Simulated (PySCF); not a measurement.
CH3BF2S. Atoms are numbered in the order given.

```xyz
8

B      0.0777     0.8292     0.0000
F     -0.5761     1.9789     0.0000
F      1.4032     0.8639     0.0000
S     -0.8390    -0.7205     0.0000
C      0.5349    -1.9369     0.0000
H      1.1556    -1.8248    -0.8982
H      0.0713    -2.9318     0.0000
H      1.1556    -1.8248     0.8982
```
Charge 0, spin multiplicity 1.

Geometry: B3LYP-D3(BJ)/def2-SVP. One conformer was computed; it need not be the lowest.

Method: PBE/def2-TZVP (PySCF).

ESP charges are fitted to the potential on shells at 1.4 to 2.0 van der Waals radii. Atomic charges (e):

```tsv
atom	Löwdin	IAO	ESP fit	meta-Löwdin
B1	…	0.52	0.48	0.46
F2	0.35	-0.29	-0.21	-0.26
F3	0.35	-0.30	-0.20	-0.27
S4	0.66	0.07	-0.16	0.05
C5	…	-0.51	-0.43	-0.40
H6	…	0.17	0.16	0.14
H7	…	0.17	0.20	0.14
H8	…	0.17	0.16	0.14
```

Question: Complete the blanks. (Estimate from the structure and the level; the computed values follow.)

Answer: 
- B1, Löwdin: -1.26
- C5, Löwdin: -0.47
- H6, Löwdin: 0.12
- H7, Löwdin: 0.12
- H8, Löwdin: 0.12

Question: Give the Mayer and Wiberg (Löwdin basis) orders of the bonds. (The exact figures need the calculation; the answer reports its results.)

Answer: 
| bond | Mayer | Wiberg |
|---|---|---|
| B1–F2 | 1.23 | 2.13 |
| B1–F3 | 1.22 | 2.11 |
| B1–S4 | 1.35 | 1.87 |
| S4–C5 | 1.01 | 1.36 |
| C5–H6 | 0.96 | 0.93 |
| C5–H7 | 0.95 | 0.93 |
| C5–H8 | 0.96 | 0.93 |
